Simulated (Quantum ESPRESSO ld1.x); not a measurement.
Values are calculated unless marked as measured or tabulated.
Q: These are the eigenvalues of the occupied orbitals of an atom or ion with whole-number occupations (Ry). Code: ld1.x of Quantum ESPRESSO 7.5. Model: scalar-relativistic Kohn-Sham, LDA (Slater exchange, VWN5 correlation), spin-polarised, spherical densities, point nucleus.

| orbital | eigenvalue |
|---|---|
| 1s up | -9007.44 |
| 1s down | -9003.98 |
| 2s up | -2188.90 |
| 2s down | -2183.77 |
| 2p up | -1937.93 |
| 2p down | -1932.14 |

Which element is it, and in what charge state? The configuration may be excited. Open shells, if any, are filled with parallel spins first.

A: Z = 91, protactinium, charge +83: Pa83+ in [He] 2s2 2p4. The list shows which subshells hold electrons but not how many an open one holds; the 1s level, -4503.7 hartree, gives Z - s = 94.9 by -(Z - s)^2/2, which with screening and relativity narrows Z to a few neighbours, and the depths of the outer levels then fix element, charge and occupations together.

The run behind this took 0.58 s of wall time on one thread (processor not recorded).
